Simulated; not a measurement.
Ideal-gas functions of ClFGeH₄Si (`[F][GeH2][SiH2]Cl`) at 298.15 K and 1 bar, from a frequency run at PBE0-D4/def2-TZVP.

Molar mass 159.18 g/mol, point group C1 (symmetry number 1), electronic degeneracy 1, moments of inertia 96.233, 414.916, 456.216 u Å². Harmonic wavenumbers (cm⁻¹, unscaled): 36, 95, 148, 337, 411, 488, 556, 656, 679, 693, 768, 813, 859, 930, 2142, 2160, 2228, 2247.

Use S(trans) = R[1.5 ln M + 2.5 ln T − 1.1517]; rotational temperatures θ = 24.2544 K / I; S(rot) = R[ln(√π/σ · √(T³/θAθBθC)) + 1.5]; for each mode x = 1.438777 ν̃/T, S = R[x/(eˣ − 1) − ln(1 − e⁻ˣ)] and H = RT x/(eˣ − 1); 1 cm⁻¹ = 0.0119627 kJ/mol; R = 8.31446 J/(mol·K).

Problem. By hand: the entropy, in J/(mol·K).

Solution. Translation 172.1. Rotation: θ = 0.252, 0.0585, 0.0532 K, giving 118.0. Vibration, mode by mode: 22.88, 14.87, 11.29, 5.13, 3.86, 2.88, 2.23, 1.52, 1.39, 1.32, 0.98, 0.82, 0.69, 0.52, 0.00, 0.00, 0.00, 0.00, in all 70.4. Electronic 0.0. Sum 360.5 J/(mol·K).

Problem. By hand: H − E and G − E in kJ/mol, counted from the electronic energy.

Solution. Zero-point energy ½ × 16246 × 0.0119627 = 97.2; thermal vibration 10.5; translation, rotation and pV give 4 RT = 9.9. H − E = 117.6 kJ/mol, and G − E = 117.6 − 298.15 × 360.5/1000 = 10.1 kJ/mol.

Vibration gives 20 % of the entropy, 49.0 J/(mol·K) of it from the modes under 150 cm⁻¹: soft modes count most, and the harmonic formula is weakest for them. The sum counts one conformer and one mirror image; others add a mixing term.

Wall-clock times of runs on this molecule (8 atoms): PBE0-D4/def2-TZVP relaxation, 24 s; PBE0-D4/def2-TZVP vibrational analysis, 72 s. They ran on 4 threads of Arm Neoverse V2 (where recorded). Some hosts were shared with other jobs. The program was a development build.
